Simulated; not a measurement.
Polarisabilities and homonuclear dispersion coefficients (atomic units). Calculated with a radial shooting solver on a logarithmic mesh with Libxc functionals: scalar-relativistic Kohn-Sham, exchange-only LDA, spin-polarised, spherical densities, finite nucleus; open shells are filled with parallel spins first (spin-orbit coupling, left out, can overturn this in heavy ions); Fermi nuclear charge, rms radius of each element as measured or else 0.836 A^(1/3) + 0.57 fm. Response by self-consistent Sternheimer equations with the Hartree and adiabatic exchange-only LDA kernel, the relativistic mass of each level held fixed and spin-orbit coupling left out. For heavy and open-shell atoms this level of theory can miss by tens of per cent. "Uncoupled" leaves out the induced potential. Quadrupole and octupole values are given only where no p, d or f shell is open.

| species | configuration | alpha1 (bohr^3) | alpha1, uncoupled | alpha2 (bohr^5) | alpha3 (bohr^7) | C6 | C8 |
|---|---|---|---|---|---|---|---|
| Pa+ | [Rn] 5f2 7s2 | 86.75 | 195.9 | - | - | 1164 | - |
| Pa2+ | [Rn] 5f2 6d1 | 27.09 | 46.41 | - | - | 187.3 | - |
| Pa3+ | [Rn] 5f2 | 13.42 | 28.82 | - | - | 83.94 | - |
| Pa4+ | [Rn] 5f1 | 8.116 | 14.67 | - | - | 56.06 | - |
| Pa5+ | [Rn] | 6.167 | 10.49 | 21.06 | 111.7 | 40.31 | 666.6 |
| Pa6+ | [Hg] 6p5 | 5.115 | 8.589 | - | - | 29.88 | - |

Time and hardware: 6 timed runs behind this took 1.4 to 2 s of wall time each (median 1.7 s), on one thread (processor not recorded).
